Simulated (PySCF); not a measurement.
Mean polarisability (bohr³) of eight silicon and germanium compounds: PBE beside CAM-B3LYP, computed with PySCF for isolated molecules in the bases named; differences from unrounded values. The eight are the first of their class met in an unordered collection, after screening for sound electronic states; none was chosen by its value. Each molecule has one DFT geometry for both levels.

| molecule | basis | CAM-B3LYP | PBE | difference |
|---|---|---|---|---|
| Si(Me)(OH)3 (CH6O3Si), SMILES C[Si](O)(O)O | def2-TZVP | 44.8 | 47.6 | 2.8 |
| C₂H₇ClSi₃, SMILES Cl[Si@@H]1C=C[SiH2][SiH2]1 | def2-TZVP | 114.4 | 120.2 | 5.8 |
| C2H6OSi2, SMILES O1[SiH2]C=C[SiH2]1 | def2-TZVP | 70.9 | 74.5 | 3.6 |
| ClFGeH2O2, SMILES [OH][Ge]([F])([Cl])[OH] | def2-TZVP | 43.7 | 46.4 | 2.7 |
| Si(OH)2(SH)2 (H₄O₂S₂Si), SMILES O[Si](O)(S)S | def2-TZVP | 66.4 | 70.1 | 3.7 |
| Si(Cl)(Me)(OH)2 (CH5ClO2Si), SMILES [Si](Cl)(O)(O)C | def2-TZVP | 52.8 | 55.7 | 2.9 |
| C₂H₇FSi₃, SMILES F[SiH2]C#C[SiH2][SiH3] | def2-TZVP | 106.7 | 114.1 | 7.5 |
| CH₇FOSi₂, SMILES C[SiH2]O[SiH2]F | def2-TZVP | 62.4 | 65.8 | 3.4 |

PBE lies below CAM-B3LYP in 0 and above it in 8 of the eight; the mean signed difference is 4.0 and the largest 7.5 bohr³.
